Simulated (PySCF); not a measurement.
Several molecules and their computed UV-vis stick spectra, shuffled. Computed with TDDFT PBE0/def2-SVPD, vertical, gas phase, core orbitals frozen in the response (PySCF). Geometries: GFN2-xTB; one conformer of each isolated species. Triplets are in the Tamm–Dancoff approximation.

A. `C(=C)[C@@H]1N=CCC1`
B. `[H]/N=C/CC(=C)C=C`
C. `C/N=C/C1CCC=1`
D. `OC[C@H](C(SC)=C)F`
E. `CSc1cccc(Cl)c1`

Lowest singlet levels (six at most, fewer where fewer were computed) with oscillator strengths:

1. 245 nm (f 0.022); 228 nm (f 0.156); 212 nm (f 0.072); 205 nm (f 0.245); 188 nm (f 0.052); 186 nm (f 0.002); T1 3.19 eV
2. 233 nm (f 0.002); 190 nm (f 0.095); 185 nm (f 0.016); 179 nm (f 0.110); 177 nm (f 0.021); 167 nm (f 0.011); T1 4.42 eV
3. 233 nm (f 0.004); 218 nm (f 0.181); 208 nm (f 0.010); 197 nm (f 0.007); 190 nm (f 0.000); 179 nm (f 0.032); T1 3.91 eV
4. 268 nm (f 0.017); 245 nm (f 0.237); 233 nm (f 0.000); 214 nm (f 0.002); 210 nm (f 0.063); 204 nm (f 0.012); T1 3.68 eV
5. 284 nm (f 0.000); 224 nm (f 0.603); 191 nm (f 0.002); 183 nm (f 0.001); 180 nm (f 0.001); 175 nm (f 0.019); T1 3.18 eV

Question: Which spectrum belongs to which structure?

Answer: 1 = B, 2 = A, 3 = D, 4 = E, 5 = C.
- A: S1 at 5.31 eV, HOMO→LUMO (76%), HOMO-1→LUMO (15%); Löwdin shares by element: HOMO nitrogen 43%, carbon 29% or more (atoms not listed hold the other 28%); LUMO carbon 50% or more, nitrogen 24% (atoms not listed hold the other 26%); HOMO -7.32 and LUMO -0.22 eV.
- B: S1 at 5.06 eV, HOMO-1→LUMO (52%), HOMO-1→LUMO+1 (29%), HOMO→LUMO (13%); Löwdin shares by element: HOMO carbon 84% or more (atoms not listed hold the other 16%); LUMO carbon 68% or more (atoms not listed hold the other 32%); HOMO -6.86 and LUMO -1.03 eV.
- C: S1 at 4.36 eV, HOMO-1→LUMO (98%); Löwdin shares by element: HOMO carbon 57% or more, nitrogen 17% (atoms not listed hold the other 27%); LUMO carbon 56% or more, nitrogen 25% (atoms not listed hold the other 19%); HOMO -6.91 and LUMO -1.08 eV; point group Cs, 1 of its 6 listed states under f = 0.0005.
- D: S1 at 5.33 eV, HOMO→LUMO+1 (81%), HOMO→LUMO (11%); Löwdin shares by element: HOMO sulfur 47%, carbon 42% or more; LUMO carbon 58% or more, sulfur 14%, hydrogen 6% or more (atoms not listed hold the other 22%); HOMO -6.55 and LUMO -0.15 eV.
- E: S1 at 4.62 eV, HOMO→LUMO (85%), HOMO-1→LUMO+1 (9%); Löwdin shares by element: HOMO sulfur 44%, carbon 31% or more (atoms not listed hold the other 25%); LUMO carbon 69% or more (atoms not listed hold the other 31%); HOMO -6.32 and LUMO -0.67 eV; point group Cs, 1 of its 6 listed states under f = 0.0005.
A and D have S1 within 0.02 eV of each other; their strongest listed levels stand at 6.92 eV (f 0.110) and 5.68 eV (f 0.181).

Run times: 5 timed runs behind this (TDDFT PBE0/def2-SVPD; inputs of 16 to 17 atoms) took 31 s to 4.1 min of wall time each (median 53 s), on one thread of various Arm Neoverse and Intel Xeon processors (where recorded). Some hosts were shared with other jobs, which can slow a run.
